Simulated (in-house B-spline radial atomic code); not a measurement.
## RPA and G0W0 on B3LYP (VWN-RPA): Fr7+

Configuration [Xe] 4f14 5d10 6s2, mean-field start B3LYP (VWN-RPA). Computed with an all-electron radial atomic-structure program (B-spline basis): all electrons, scalar-relativistic (spin-free one-electron X2C), finite nucleus, each spin shell either full or empty, empty states to l = 9 with an (l + 1/2)⁻⁴ tail; G0W0 by contour deformation at full frequency.

Without the two-electron picture change, the correlation of inner shells comes somewhat too large for so heavy an element.

Command:
```bash
python run_gw.py task.json out
```
Settings (radii: box in bohr, nucleus in fm):
```
Z                        87
electrons                80
configuration            [Xe] 4f14 5d10 6s2
hamiltonian              x2c
method                   b3lyp
lmax                     9
rms_radius               5.6951
spin_polarised           False
box_radius               8.41
intervals                65
ion_configuration        [Xe] 4f14 5d10 6s1
```

Time taken, with all properties: 14 s on 1 thread of Arm Neoverse V1 (shared host).

Energies (hartree):

```tsv
term	value
mean-field total	-24254.81757
Hartree-Fock functional on these orbitals	-24248.00445
direct second order	-8.2108
second-order exchange	2.0267
SOSEX correction	1.922
```

Question: What is the RPA correlation energy, and what remains with SOSEX?

Answer: RPA gives -7.3136 hartree (-2.49 eV per electron); RPA + SOSEX gives -5.3916, and the second-order doubles -6.184 hartree (no singles). SOSEX takes back 26 % of the RPA value.

Quasi-particle levels (eV):

```tsv
level	occupied	mean field	Σx - vxc	Σc	QP weight	G0W0
6s	yes	-103.59	-2.59	?	?	?
5d	yes	-140.86	-8.72	0.05	0.910	-149.53
6p	no	-80.68	6.08	-1.77	0.974	-76.36
```

G0W0 = mean field + (Σx - vxc) + Σc, with Σc (partial-wave tail included) taken at the quasi-particle energy. Only the outer levels were computed. Levels of low weight are left out.

Question: Where does G0W0 put 6s?

Answer: At -108.97 eV, with Σc = -2.79 eV and a quasi-particle weight of 0.973. The tabulated removal energy is 106 ± 2.1 eV (NIST, tabulated theory); the calculation leaves out spin-orbit coupling, Breit and QED terms, and what these don't explain is the method's own error.

Question: What does it cost to remove one electron (to [Xe] 4f14 5d10 6s1) by differences of total energies, each species on its own start (correlation terms add to the Hartree-Fock functional)?

Answer: B3LYP (VWN-RPA) 108.88 eV, Hartree-Fock functional 105.81 eV, + RPA 108.77 eV, + RPA + SOSEX 108.15 eV, + second order 109.67 eV. Tabulated: 106 ± 2.1 eV (NIST, tabulated theory); the calculation leaves out spin-orbit coupling, Breit and QED terms, and what these don't explain is the method's own error.
